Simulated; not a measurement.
Task: These are the eigenvalues of the occupied orbitals of an atom or ion with whole-number occupations (hartree). Method: Dirac Kohn-Sham, PBEsol, spin-unpolarised, spherical densities, finite nucleus; Fermi nuclear charge, rms radius of each element as measured or else 0.836 A^(1/3) + 0.57 fm; computed with a radial shooting solver on a logarithmic mesh with Libxc functionals.

| orbital | eigenvalue |
|---|---|
| 1s1/2 | -4363.474 |
| 2s1/2 | -819.5639 |
| 2p1/2 | -791.5648 |
| 2p3/2 | -643.2277 |
| 3s1/2 | -208.7258 |
| 3p1/2 | -195.7793 |
| 3p3/2 | -161.5083 |
| 3d3/2 | -140.7288 |
| 3d5/2 | -133.8123 |
| 4s1/2 | -54.60593 |
| 4p1/2 | -48.71515 |
| 4p3/2 | -39.72681 |
| 4d3/2 | -30.27327 |
| 4d5/2 | -28.62467 |
| 4f5/2 | -16.19172 |
| 4f7/2 | -15.75794 |
| 5s1/2 | -13.32811 |
| 5p1/2 | -11.01244 |
| 5p3/2 | -8.84757 |
| 5d3/2 | -5.43394 |
| 5d5/2 | -5.11016 |
| 6s1/2 | -3.17560 |
| 6p1/2 | -2.47640 |
| 6p3/2 | -2.08463 |
| 5f5/2 | -1.53305 |

Which element is it, and in what charge state? The configuration may be excited. Open shells, if any, fill j = l - 1/2 first.

Result: Z = 93, neptunium, charge +4: Np4+ in [Rn] 5f3. The list shows which subshells hold electrons but not how many an open one holds; the 1s level, -4363.5 hartree, gives Z - s = 93.4 by -(Z - s)^2/2, which with screening and relativity narrows Z to a few neighbours, and the depths of the outer levels then fix element, charge and occupations together.

Timing: the run behind this took 0.19 s of wall time on one thread of Arm Neoverse V2. The host was shared with other jobs, which can slow a run.
